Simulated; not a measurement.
All-electron atom: Lu in [Xe] 4f14 6s2 5f1 (not the ground configuration). Method: non-relativistic Kohn-Sham, SCAN, spin-unpolarised, spherical densities, point nucleus; meta-GGA in the generalised Kohn-Sham scheme; relativity is left out, which matters for an element this heavy; computed with a radial shooting solver on a logarithmic mesh with Libxc functionals.

Unscreened Slater integrals over Kohn-Sham orbitals (hartree).

F0(5f,5f): 0.049376
F2(5f,5f): 0.028244
F4(5f,5f): 0.019070
F6(5f,5f): 0.014186
F0(5f,6s): 0.060841
G3(5f,6s): 0.00036366
F0(5f,4f): 0.060887
F2(5f,4f): 0.00022293
F4(5f,4f): 9.5257e-06
F6(5f,4f): 3.7492e-06
G0(5f,4f): 6.9056e-06
G2(5f,4f): 5.7504e-06
G4(5f,4f): 3.9187e-06
G6(5f,4f): 2.8905e-06
F0(5f,5p): 0.060881
F2(5f,5p): 0.00081894
G2(5f,5p): 1.1821e-05
G4(5f,5p): 8.0031e-06
F0(6s,6s): 0.25767
F0(6s,4f): 0.33782
G3(6s,4f): 0.0098072
F0(6s,5p): 0.32050
G1(6s,5p): 0.022552
F0(4f,4f): 1.3521
F2(4f,4f): 0.63966
F4(4f,4f): 0.40078
F6(4f,4f): 0.28818
F0(4f,5p): 0.77218
F2(4f,5p): 0.24136
G2(4f,5p): 0.11265
G4(4f,5p): 0.088728
F0(5p,5p): 0.63029
F2(5p,5p): 0.33896

Derived for the open shells (J is the average intra-shell exchange parameter used in DFT+U). 5f: F4/F2 = 0.675, F6/F2 = 0.502, J = (286 F2 + 195 F4 + 250 F6)/6435 = 0.002384 hartree.

The run behind this took 0.34 s of wall time on one thread (processor not recorded).
